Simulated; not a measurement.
Reactions of CH5FGeSe, SMILES `C[Se][GeH2][F]`.

Computed with an electronic-structure code on PBE0-D4/def2-TZVP structures; ΔE is electronic, products minus reactants. CBS: MP2 limit from def2 TZ/QZ plus the TZ coupled-cluster correction, frozen cores. This one scheme is used for every species. DFT in def2-TZVPP. B3LYP here is the variant with VWN-RPA as its local correlation; programs differ in this. Elements past krypton have def2 core potentials. For Ge, Se, Sn outer-core shells are correlated without core-valence functions, which leaves a few kJ/mol of doubt a bond. Scalar relativity is left out up to krypton. One conformer a species, not always the lowest.

```json
{"reaction": "`C[Se][GeH2][F]` + `C[O][SnH3]` → `C[O][SnH2][Se]C` + `[F][GeH3]`", "B3LYP-D4 (kcal/mol)": "-4.5", "MP2/CBS(def2) (kcal/mol)": "-6.6", "ωB97M-V (kcal/mol)": "-4.0", "CCSD/CBS(def2) (kcal/mol)": "-5.6", "CCSD(T)/CBS(def2) (kcal/mol)": "-5.8"}
{"reaction": "`C[Se][GeH2][F]` + `[SiH3][SeH]` → `C[Se][Se][SiH3]` + `[F][GeH3]`", "B3LYP-D4 (kcal/mol)": "9.9", "MP2/CBS(def2) (kcal/mol)": "11.2", "ωB97M-V (kcal/mol)": "11.4", "CCSD/CBS(def2) (kcal/mol)": "11.9", "CCSD(T)/CBS(def2) (kcal/mol)": "11.4"}
{"reaction": "`C[Se][GeH2][F]` + `FCC[SiH2]Cl` → `FC[CH2][GeH2][F]` + `C[Se][SiH2]Cl`", "B3LYP-D4 (kcal/mol)": "2.4", "MP2/CBS(def2) (kcal/mol)": "0.2", "ωB97M-V (kcal/mol)": "2.1", "CCSD/CBS(def2) (kcal/mol)": "0.9", "CCSD(T)/CBS(def2) (kcal/mol)": "0.8"}
{"reaction": "`C[Se][GeH2][F]` + `OC(F)(F)F` → `[F][GeH2][O]C(F)(F)F` + `C[SeH]`", "B3LYP-D4 (kcal/mol)": "5.7", "MP2/CBS(def2) (kcal/mol)": "7.0", "ωB97M-V (kcal/mol)": "5.2", "CCSD/CBS(def2) (kcal/mol)": "5.7", "CCSD(T)/CBS(def2) (kcal/mol)": "6.1"}
{"reaction": "`C[Se][GeH2][F]` + `C[SiH3]` → `C[SiH2][Se]C` + `[F][GeH3]`", "B3LYP-D4 (kcal/mol)": "1.4", "MP2/CBS(def2) (kcal/mol)": "0.1", "ωB97M-V (kcal/mol)": "0.7", "CCSD/CBS(def2) (kcal/mol)": "0.5", "CCSD(T)/CBS(def2) (kcal/mol)": "0.5"}
{"reaction": "`C[Se][GeH2][F]` + H₂O → `C[Se][GeH2][OH]` + H–F", "B3LYP-D4 (kcal/mol)": "7.9", "MP2/CBS(def2) (kcal/mol)": "6.2", "ωB97M-V (kcal/mol)": "7.8", "CCSD/CBS(def2) (kcal/mol)": "7.2", "CCSD(T)/CBS(def2) (kcal/mol)": "6.8"}
{"reaction": "`C[Se][GeH2][F]` + `CNCN` → `C[NH][GeH2][F]` + `C[Se]CN`", "B3LYP-D4 (kcal/mol)": "6.1", "MP2/CBS(def2) (kcal/mol)": "4.5", "ωB97M-V (kcal/mol)": "6.5", "CCSD/CBS(def2) (kcal/mol)": "5.7", "CCSD(T)/CBS(def2) (kcal/mol)": "5.3"}
{"reaction": "`C[Se][GeH2][F]` + `CC=O` → `[F][GeH3]` + `C[Se]C(C)=O`", "B3LYP-D4 (kcal/mol)": "14.6", "MP2/CBS(def2) (kcal/mol)": "15.5", "ωB97M-V (kcal/mol)": "15.7", "CCSD/CBS(def2) (kcal/mol)": "17.1", "CCSD(T)/CBS(def2) (kcal/mol)": "15.9"}
{"reaction": "`C[Se][GeH2][F]` + `BCS` → `BC[S][GeH2][F]` + `C[SeH]`", "B3LYP-D4 (kcal/mol)": "1.9", "MP2/CBS(def2) (kcal/mol)": "1.9", "ωB97M-V (kcal/mol)": "1.7", "CCSD/CBS(def2) (kcal/mol)": "1.9", "CCSD(T)/CBS(def2) (kcal/mol)": "1.8"}
{"reaction": "`C[Se][GeH2][F]` + CH₃OH → `C[Se]CO` + `[F][GeH3]`", "B3LYP-D4 (kcal/mol)": "21.4", "MP2/CBS(def2) (kcal/mol)": "22.1", "ωB97M-V (kcal/mol)": "20.9", "CCSD/CBS(def2) (kcal/mol)": "22.1", "CCSD(T)/CBS(def2) (kcal/mol)": "21.7"}
```

Largest T1 diagnostic: 0.014, for `CC=O`.

Wall-clock times of runs on species here (2 to 13 atoms): PBE0-D4/def2-TZVPP single point (26 runs), 0.15 to 9 s each on 2 to 4 threads, plus one NVIDIA H100 GPU for one of the runs; B3LYP-D4/def2-TZVPP single point (26 runs), 0.25 to 14 s each on 2 to 4 threads, plus one NVIDIA H100 GPU for one of the runs; B97M-V/def2-TZVPP single point (17 runs), 0.45 to 13 s each on 2 to 4 threads; PBE0-D4/def2-TZVP relaxation (26 runs), 0.76 s to 3.8 min each on 2 to 4 threads, plus one NVIDIA H100 GPU for 2 of the runs; CCSD(T)/def2-TZVPP single point (26 runs), 0.25 s to 8.4 min each on 2 to 4 threads, plus one NVIDIA H100 GPU for 2 of the runs; PBE0-D4/def2-TZVP vibrational analysis (17 runs), 0.8 s to 3 min each on 2 to 4 threads. They ran on various AMD EPYC, Arm Neoverse and Intel Xeon processors (where recorded). Some hosts and some GPUs were shared with other jobs. The program was a development build.
